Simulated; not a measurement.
CH4S, charge +1, doublet, at a GFN2-xTB geometry (a state made from the parent by changing its charge; the spin is typed, not shown lowest).

Here is a job for the program.
Input:
```yaml
crystal:
  periodic: [false, false, false]
  atoms:
    - {symbol: C, position_ang: [-1.02943993, -0.44430689, 0.04872881]}
    - {symbol: S, position_ang: [0.55907768, 0.33245669, -0.03583469]}
    - {symbol: H, position_ang: [-1.13665527, -0.99947606, 0.98682976]}
    - {symbol: H, position_ang: [-1.80491537, 0.31648919, -0.02717459]}
    - {symbol: H, position_ang: [-1.14183024, -1.17864672, -0.75616545]}
    - {symbol: H, position_ang: [1.31479765, -0.79183217, 0.07749249]}
basis:
  gaussian:
    orbitals: STO-3G
hamiltonian:
  xc: b3lyp
total_charge: 1
magnetization: {spin_polarized: true, initial_magnetization: 1}
```

### Question
Give the number of basis functions at the level the program with B3LYP/STO-3G.

### Answer
18

### Question
Estimate the total energy that B3LYP/STO-3G returns for this input.

### Answer
-433.5439 Eh

### Question
Predict the <S^2> from B3LYP/STO-3G.

### Answer
0.752
